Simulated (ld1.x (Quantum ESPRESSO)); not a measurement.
## How hard is this V PAW potential?

```json
{
  "Element": "vanadium (V)",
  "Generator": "ld1.x (Quantum ESPRESSO) 7.5",
  "Type": "PAW",
  "Functional": "Wu–Cohen",
  "Relativity": "scalar-relativistic",
  "Frozen core": "[Ne] 3s2",
  "Valence charge": "11",
  "Reference configuration": "3p6 3d3 4s2 4p0",
  "Partial waves": "4s (bound): rcut 2.75, rcutus 3.10 bohr; 4s channel at 1.5 Ry: rcut 2.75, rcutus 3.10 bohr; 3p (bound): rcut 1.75, rcutus 1.85 bohr; 4p (bound, empty): rcut 1.75, rcutus 1.85 bohr; 3d (bound): rcut 1.70, rcutus 1.80 bohr; 3d channel at 0.1 Ry: rcut 1.70, rcutus 1.80 bohr",
  "Local potential": "all-electron potential smoothed inside 2.95 bohr (lloc = -1)",
  "Core correction": "Bessel-smoothed model core, default radius (core density twice the valence density)",
  "Augmentation charge": "PSQ, inside the norm-conserving radii"
}
```

The pseudo-atom Hamiltonian at the reference potential is diagonalised in spherical Bessel functions j_l(qr) that vanish at 20 bohr, with q² up to the cutoff. All-electron valence levels (Ry): 4s -0.3474, 3p -3.2318, 4p -0.1039, 3d -0.3816.

Q: How do the lowest levels (Ry) of each channel move with the cutoff, and are there ghosts?

A:

```csv
cutoff (Ry),s #1,s #2,p #1,p #2,d #1,d #2,f #1,Σ f·Δε (mRy)
8,-0.3474,0.0040,-2.9386,-0.0549,0.0387,0.0995,0.1072,3020.3
10,-0.3474,0.0040,-3.0797,-0.0605,0.0171,0.0782,0.1072,2109.2
15,-0.3474,0.0040,-3.2094,-0.0689,-0.1701,0.0579,0.1072,768.9
18,-0.3474,0.0040,-3.2230,-0.0718,-0.2998,0.0556,0.1072,298.6
21,-0.3474,0.0040,-3.2288,-0.0753,-0.3460,0.0550,0.1072,125.0
30,-0.3474,0.0040,-3.2313,-0.0946,-0.3797,0.0547,0.1072,8.8
35,-0.3474,0.0040,-3.2316,-0.1020,-0.3811,0.0546,0.1072,3.3
40,-0.3474,0.0040,-3.2317,-0.1033,-0.3811,0.0546,0.1072,2.2
45,-0.3474,0.0040,-3.2318,-0.1035,-0.3813,0.0546,0.1072,1.3
55,-0.3474,0.0040,-3.2318,-0.1037,-0.3815,0.0546,0.1072,0.5
60,-0.3474,0.0040,-3.2318,-0.1038,-0.3815,0.0546,0.1072,0.4
400,-0.3474,0.0040,-3.2319,-0.1039,-0.3816,0.0546,0.1072,0.0
```

Result: no extra level below or beside the all-electron valence levels (s, p, d, f tested); 10 mRy is reached at 30 Ry and 1 mRy at 50 Ry.

Test run stopped at test 3 of 7 (negative rho), 2 before it not solved.

Time and hardware: the run behind this took 4.8 s of wall time on one thread (processor not recorded).
